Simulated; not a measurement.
Species: (E)-1,3,3,3-tetrafluoroprop-1-ene, C₃H₂F₄, net charge 0, singlet state. 
Structure (B3LYP-D3(BJ)/def2-TZVP minimum search):
SMILES: F/C=C/C(F)(F)F
```xyz
9

F      2.8496    -0.0447     0.0189
C      1.5647    -0.4097    -0.0039
C      0.5962     0.4864     0.0224
C     -0.8388     0.0938    -0.0026
F     -1.4739     0.6229    -1.0706
F     -1.4896     0.5425     1.0925
F     -1.0159    -1.2415    -0.0535
H      1.4325    -1.4819    -0.0448
H      0.8035     1.5466     0.0633
```
Charge 0, spin multiplicity 1.

Basis-set convergence of Hartree-Fock and CCSD(T) correlation energies (hartree) with the program. Correlated levels leave the core frozen unless marked. No spin-orbit coupling. No relativistic terms.

```json
[
 {"basis": "cc-pVDZ", "functions": "108", "E(HF)": "-512.53126", "E(corr, CCSD(T))": "-1.18381"},
 {"basis": "cc-pVTZ", "functions": "238", "E(HF)": "-512.70065", "E(corr, CCSD(T))": "-1.53254"},
 {"basis": "cc-pVQZ", "functions": "445", "E(HF)": "-512.74039", "E(corr, CCSD(T))": "-1.65365"}
]
```

Extrapolating the two largest sets (X = 3 and 4) as X^-3: E(corr) = (64·(-1.65365) - 27·(-1.53254))/37 = -1.7420 Eh, an estimate of the basis-set limit. The largest set recovers 94.9 % of it, the smallest 68.0 %.
